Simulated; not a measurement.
Species: Sm+. Configuration: [Xe] 4f6 6s1.

All-electron calculation, scalar-relativistic Kohn-Sham, PBE, spin-unpolarised, spherical densities, point nucleus. Program: a radial shooting solver on a logarithmic mesh with Libxc functionals.

Energy parts (eV):
part                      energy
total                 -283732.96
kinetic                303316.74
electron-nucleus      -690378.67
Hartree                109726.69
exchange-correlation    -6397.71

Orbitals (lengths in bohr, moments of r in powers of bohr):
| orbital | occ. | eigenvalue (eV) | <r^2> | <r> |
|---|---|---|---|---|
| 1s | 2 | -46686.38 | 0.0007047 | 0.02274 |
| 2s | 2 | -7634.057 | 0.01111 | 0.09700 |
| 2p | 6 | -6810.082 | 0.008917 | 0.08547 |
| 3s | 2 | -1677.314 | 0.07424 | 0.2549 |
| 3p | 6 | -1419.775 | 0.07435 | 0.2533 |
| 3d | 10 | -1071.304 | 0.06274 | 0.2310 |
| 4s | 2 | -338.1576 | 0.3785 | 0.5791 |
| 4p | 6 | -253.5466 | 0.4277 | 0.6132 |
| 4d | 10 | -134.8843 | 0.5222 | 0.6707 |
| 4f | 6 | -8.5654 | 1.401 | 1.006 |
| 5s | 2 | -49.4294 | 2.236 | 1.410 |
| 5p | 6 | -29.3754 | 3.119 | 1.656 |
| 6s | 1 | -8.4196 | 17.18 | 3.910 |

The highest occupied level is 6s at -8.420 eV. For comparison, the ionisation energy in NIST's Atomic Spectra Database is 11.08 eV (semi-empirical). In exact Kohn-Sham theory the highest level is minus the ionisation energy, but local and semilocal functionals leave it too shallow, through self-interaction and a potential that decays too fast; potentials with the right tail come closer. Summed over all electrons, <r^2> = 58.62 bohr^2, which gives a Langevin (diamagnetic) susceptibility term of -46.4 x 10^-6 cm^3/mol.

Beside tabulated values, note that spin-unpolarised runs miss the spin-polarisation part of the exchange energy of open shells.

Run time: the calculation behind this took 0.17 s of wall time on one thread (processor not recorded).
